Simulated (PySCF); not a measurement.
## Indirect couplings

Molfile (atoms numbered from 1):
```
C5H4FN
     RDKit          3D

 11 11  0  0  0  0  0  0  0  0999 V2000
    2.3865    0.1711    0.0514 F   0  0  0  0  0  0  0  0  0  0  0  0
    1.0705   -0.0102    0.0134 C   0  0  0  0  0  0  0  0  0  0  0  0
    0.2111    1.0792    0.0280 C   0  0  0  0  0  0  0  0  0  0  0  0
   -1.1559    0.8179   -0.0098 C   0  0  0  0  0  0  0  0  0  0  0  0
   -1.5839   -0.5091   -0.0601 C   0  0  0  0  0  0  0  0  0  0  0  0
   -0.7480   -1.5442   -0.0756 N   0  0  0  0  0  0  0  0  0  0  0  0
    0.5569   -1.3043   -0.0398 C   0  0  0  0  0  0  0  0  0  0  0  0
    0.6138    2.0934    0.0682 H   0  0  0  0  0  0  0  0  0  0  0  0
   -1.8808    1.6347    0.0002 H   0  0  0  0  0  0  0  0  0  0  0  0
   -2.6536   -0.7433   -0.0892 H   0  0  0  0  0  0  0  0  0  0  0  0
    1.2447   -2.1573   -0.0528 H   0  0  0  0  0  0  0  0  0  0  0  0
  1  2  1  0
  2  3  1  0
  3  4  2  0
  4  5  1  0
  5  6  2  0
  6  7  1  0
  7  2  2  0
  3  8  1  0
  4  9  1  0
  5 10  1  0
  7 11  1  0
M  END
```

Indirect spin–spin couplings were computed at B3LYP/pcJ-1 (spin–dipole term only in couplings to heteroatoms) (PySCF 2.14.0 with density-fitted response routines) on a PBE0-D3(BJ)/def2-SVP structure, for the isolated molecule, without vibrational or relativistic corrections. Couplings are averaged over pairs made equivalent by symmetry, fast rotation or ring inversion, so a value needn't be that of the named pair in this geometry, while other rotamers aren't included; one pair stands for each set, and the list holds a selection of those of at least 1.5 Hz over up to four bonds. One-bond C–F couplings come out tens of Hz too large with common functionals.

Isotopes: $^{19}$F, $^{13}$C, $^{1}$H, $^{15}$N.

```json
{"pair": "F1, C2", "bonds": "1", "J (Hz)": "-328.6"}
{"pair": "C2, C3", "bonds": "1", "J (Hz)": "73.1"}
{"pair": "C2, C7", "bonds": "1", "J (Hz)": "?"}
{"pair": "C3, C4", "bonds": "1", "J (Hz)": "60.5"}
{"pair": "C3, H8", "bonds": "1", "J (Hz)": "171.1"}
{"pair": "C4, C5", "bonds": "1", "J (Hz)": "58.6"}
{"pair": "C4, H9", "bonds": "1", "J (Hz)": "171.8"}
{"pair": "C5, H10", "bonds": "1", "J (Hz)": "189.6"}
{"pair": "C7, H11", "bonds": "1", "J (Hz)": "?"}
{"pair": "C2, N6", "bonds": "2", "J (Hz)": "3.8"}
{"pair": "C3, C5", "bonds": "2", "J (Hz)": "-2.3"}
{"pair": "C4, H10", "bonds": "2", "J (Hz)": "11.0"}
{"pair": "C5, C7", "bonds": "2", "J (Hz)": "-5.5"}
{"pair": "C5, H9", "bonds": "2", "J (Hz)": "?"}
{"pair": "N6, H10", "bonds": "2", "J (Hz)": "-13.2"}
{"pair": "F1, H8", "bonds": "3", "J (Hz)": "?"}
{"pair": "C2, C5", "bonds": "3", "J (Hz)": "14.2"}
{"pair": "C3, N6", "bonds": "3", "J (Hz)": "?"}
{"pair": "C3, H11", "bonds": "3", "J (Hz)": "4.3"}
{"pair": "C4, C7", "bonds": "3", "J (Hz)": "?"}
{"pair": "C5, H8", "bonds": "3", "J (Hz)": "7.4"}
{"pair": "C7, H8", "bonds": "3", "J (Hz)": "?"}
{"pair": "F1, C5", "bonds": "4", "J (Hz)": "7.5"}
{"pair": "F1, H9", "bonds": "4", "J (Hz)": "4.4"}
{"pair": "C4, H11", "bonds": "4", "J (Hz)": "-1.9"}
{"pair": "H8, H11", "bonds": "4", "J (Hz)": "?"}
```

**Question.** Estimate the withheld couplings, with signs.

**Answer.** 
- $^{1}J$(C2,C7) = 72.4 Hz (bond length 1.393 Å)
- $^{1}J$(C7,H11) = 191.1 Hz (bond length 1.096 Å, sp2 carbon)
- $^{2}J$(C5,H9) = 3.4 Hz (angle at C4 121°)
- $^{3}J$(F1,H8) = 8.5 Hz (dihedral angle 0°)
- $^{3}J$(C3,N6) = -3.5 Hz
- $^{3}J$(C4,C7) = 8.8 Hz
- $^{3}J$(C7,H8) = 3.8 Hz (dihedral angle 180°)
- $^{4}J$(H8,H11) = 3.0 Hz

Timing: the B3LYP/pcJ-1 indirect spin-spin coupling run behind this (11 atoms in its input) needed 50 s of wall time on one thread (processor not recorded).
